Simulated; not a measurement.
Correlation energies from several functionals, in hartree. Species: Rf4+ [Rn] 5f14; Ar [Ar]; Rg [Rn] 5f14 6d10 7s1; Ne [Ne]. All-electron calculation, non-relativistic Kohn-Sham, LDA (Slater exchange, Perdew-Wang correlation), spin-polarised, spherical densities, point nucleus. Program: a radial shooting solver on a logarithmic mesh with Libxc functionals. Every spin shell is full or empty, so the densities are truly spherical. Functionals are evaluated on that one density, not self-consistently.

\begin{tabular}{lrrrr}
functional & Rf4+ & Ar & Rg & Ne \\ \hline
PW92 & -11.043 & -1.4232 & -12.087 & -0.73980 \\
VWN5 & -11.086 & -1.4296 & -12.133 & -0.74337 \\
Wigner & -5.4703 & -0.92980 & -6.0215 & -0.51476 \\
Chachiyo & -10.936 & -1.3974 & -11.967 & -0.72426 \\
PBE & -6.6522 & -0.70328 & -7.3482 & -0.34648 \\
PBEsol & -7.3979 & -0.81653 & -8.1624 & -0.40807 \\
LYP & -5.6493 & -0.75160 & -6.1987 & -0.38293 \\
AM05 & -10.470 & -1.2928 & -11.469 & -0.66477 \\
OP (B88) & -5.5866 & -0.72556 & -6.1185 & -0.37722 \\
TPSS & -6.6487 & -0.70769 & -7.3415 & -0.34985 \\
SCAN & -6.7100 & -0.69222 & -7.4040 & -0.34405 \\
r2SCAN & -6.7091 & -0.69880 & -7.4024 & -0.34623 \\
Tao-Mo & -6.5366 & -0.64897 & -7.2203 & -0.31066 \\
\end{tabular}

Cost: 4 timed runs behind this took 0.07 to 0.27 s of wall time each, on one thread (processor not recorded).
